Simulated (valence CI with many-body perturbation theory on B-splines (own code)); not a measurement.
# Bk25+: what the settings do

Computed by configuration interaction combined with many-body perturbation theory (CI+MBPT): four valence electrons over a frozen Dirac-Fock core [Xe] 4f14, radial functions for each j: 6 s, 6 p, 5 d, 5 f, 1 g, with the one-electron correlation potential Σ1 (screened to all orders), the two-electron term Σ2, the three-electron term Σ3, Breit, model QED; selected single and double excitations, second order for the rest, scaled by the run's own slope (own B-spline code, finite nucleus).

No measured spectrum was set against this ion. As an estimate, terms of the open shell hold to 2 to 4 % of their energy, and close levels can change places. Only levels of the ground parity were solved; by the run's estimate the other parity begins above the list, which can be wrong where configurations are misplaced.

The reference run has the lowest level (5d3/2^4) J=0 and an ionisation energy of 701.918 eV. Its largest variational space holds 8534 state functions.

Levels are named by their leading jj configuration (3d3/2^4 stands for four electrons in 3d with j = 3/2), which in mixed levels can hold well under half, so a name can repeat and another be missing. Letters in brackets count levels of one name in rising energy.

Changed runs:
A. correlating orbitals by l 3 3 3 3 1 → 6 2 4 0 0; cutoff of virtual states (hartree) 18818 → 1410
B. factor on the speed of light 1 → 10; QED terms on → off
C. box radius (bohr) 7.248 → 7.38
D. correlating orbitals by l 3 3 3 3 1 → 0 0 0 0 0 (bad on purpose)

Excitation energies of the reference run in cm⁻¹, and shifts in cm⁻¹:

```csv
Level,Reference,A,C,D
(5d3/2^3 5d5/2) J=1,103659,-379,0,-492
(5d3/2^3 5d5/2) J=4,129690,+387,0,+395
(5d3/2^3 5d5/2) J=2,132241,+359,0,+326
(5d3/2^3 5d5/2) J=3,139004,+566,0,+568
(5d3/2^2 5d5/2^2) J=0 [a],225886,-413,0,-503
(5d3/2^2 5d5/2^2) J=2 [a],227179,+66,0,-2.2
(5d3/2^2 5d5/2^2) J=4 [a],232851,-47,0,-136
(5d3/2^2 5d5/2^2) J=3 [a],234766,+62,0,-35
(5d3/2^2 5d5/2^2) J=5,244895,+450,0,+421
(5d3/2^2 5d5/2^2) J=1,251552,+569,0,+569
(5d3/2^2 5d5/2^2) J=6,252574,+685,0,+694
(5d3/2^2 5d5/2^2) J=3 [b],259116,+937,0,+967
Ionisation energy (eV),701.918,-0.116,-5.1e-05,-0.094
```

Run B ends with another lowest level, (5d3/2^2 5d5/2^2) J=0, and an ionisation energy of 697.713 eV.

Cost: 5 timed runs behind this needed 52 to 77 s of wall time each (median 74 s), on one thread of Intel Xeon Platinum 8259CL (Skylake/Cascade Lake). The hosts were shared with other jobs.
